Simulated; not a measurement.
Consider the homolysis of the Se–Si bond: `CC[Se][SiH3]` → `CC[Se]`• + `[SiH3]`•.

Calculated with an electronic-structure code (gas phase, PBE0-D4/def2-TZVP geometries, no zero-point term in ΔE). CBS: MP2 limit from def2 TZ/QZ plus the TZ coupled-cluster correction, frozen cores. This one scheme is used for every species. DFT in def2-TZVPP. No spin–orbit coupling; open shells (•) take unrestricted orbitals. For Se outer-core shells are correlated without core-valence functions, which leaves a few kJ/mol of doubt a bond. Scalar relativity is left out up to krypton. Each species was taken in one conformer, which may not be the lowest.

`CC[Se][SiH3]`:

```xyz
12

C    -0.483   -1.659   -1.313
C    -0.483   -0.425   -0.437
Se    1.318   -0.142    0.313
Si    0.830    1.742    1.471
H     0.220   -1.556   -2.143
H    -1.479   -1.822   -1.733
H    -0.207   -2.549   -0.744
H    -1.177   -0.530    0.397
H    -0.749    0.466   -1.006
H     2.084    2.164    2.144
H     0.354    2.821    0.564
H    -0.229    1.491    2.485
```

`CC[Se]`•:

Z-matrix (Å, degrees):
```
C
C 1 1.513
H 1 1.091 2 111.1
H 1 1.095 2 110.5 3 120.0
H 1 1.091 2 111.1 3 -119.9
Se 2 1.941 1 115.0 3 59.9
H 2 1.094 1 112.2 3 -179.6
H 2 1.094 1 112.2 3 -60.5
```

`[SiH3]`•:

Z-matrix (Å, degrees):
```
Si
H 1 1.486
H 1 1.486 2 111.3
H 1 1.486 2 111.3 3 124.6
```

```
       species  ωB97M-V energy (Eh)
`CC[Se][SiH3]`          -2771.91189
     `CC[Se]`•          -2480.58861
     `[SiH3]`•           -291.19727
```

**Question.** Work out ΔE.

**Answer.** ΔE = (-2480.58861) + (-291.19727) − (-2771.91189) = 0.12601 Eh = +330.8 kJ/mol. CCSD(T)/CBS gives +342.3 kJ/mol.

**Question.** What do rigid-rotor, harmonic-oscillator terms from PBE0-D4/def2-TZVP frequencies (298.15 K, 1 bar) make of the CCSD(T)/CBS value? (Estimate.)

**Answer.** Computed: ΔZPE = -15.2 kJ/mol, ΔH = +329.8 kJ/mol, ΔS = 151 J/(mol·K), ΔG = +284.9 kJ/mol. Open shells count their whole term as degenerate. Modes under 50 cm⁻¹ make the entropy rough.

Largest T1 diagnostic among the species: 0.015.

The D4 term adds +15.3 kJ/mol with B3LYP and +8.3 kJ/mol with PBE0; it sums over pairs of atoms, weighted by their polarisabilities, and B3LYP, whose exchange is more repulsive, gets the larger term. In def2-TZVPP, CCSD(T) changes the Hartree–Fock value by +100.8 kJ/mol (the triples alone add +10.0 kJ/mol) and MP2 changes it by +116.8 kJ/mol; breaking electron pairs costs correlation energy, which Hartree–Fock lacks. From BLYP to BHLYP (50 % exact exchange), in def2-TZVPP and without D4, ΔE moves by +8.4 kJ/mol.

B3LYP here is the variant with VWN-RPA as its local correlation; programs differ in this.

Wall-clock times of runs on species here (4 to 12 atoms): PBE0-D4/def2-TZVPP single point (3 runs), 0.6 to 8.5 s each; B97M-V/def2-TZVPP single point (3 runs), 2 to 25 s each; wB97M-V/def2-TZVPP single point (3 runs), 3.3 to 31 s each; PBE0-D4/def2-TZVP relaxation (3 runs), 2 to 26 s each; PBE0-D4/def2-TZVP vibrational analysis (3 runs), 19 s to 3.2 min each; CCSD(T)/def2-TZVPP single point (3 runs), 2.5 s to 3.5 min each. They ran on 2 to 4 threads of various AMD EPYC and Arm Neoverse processors. The hosts were shared, so the times are rough. The program was a development build.
